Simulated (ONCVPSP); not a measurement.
## PW91 ONCV dataset for hydrogen, scalar-relativistic all-electron reference.

| Item | Value |
| --- | --- |
| Element | hydrogen |
| Generator | ONCVPSP 4.0.1 |
| Type | optimised norm-conserving Vanderbilt (ONCV) |
| Functional | PW91 |
| Relativity | scalar-relativistic |
| Frozen core | none |
| Valence charge | 1 |
| Reference configuration | 1s1 |
| Partial waves | 1s: rc 1.15 bohr, ncon 4, nbas 7, qcut 5.8 1/bohr, local |
| Local potential | the s channel |
| Core correction | none |

All-electron outer shells of the reference configuration (PW91, scalar-relativistic, ld1.x):

```
shell  level (eV)  outermost node (bohr)  outermost maximum (bohr)
   1s       -6.55                      –                      1.03
```

Calculated quality:

* Cutoffs needed: 14 Ha and 42 Ha (the cutoffs (Ha) at which the residual kinetic energy of the hardest occupied pseudo-wave falls to 1 and 0.1 mHa per electron)
* Ghost test: no bound ghost flagged; no localised positive-energy state flagged

Generation and tests took about 0.59 s on one core of a shared server CPU.
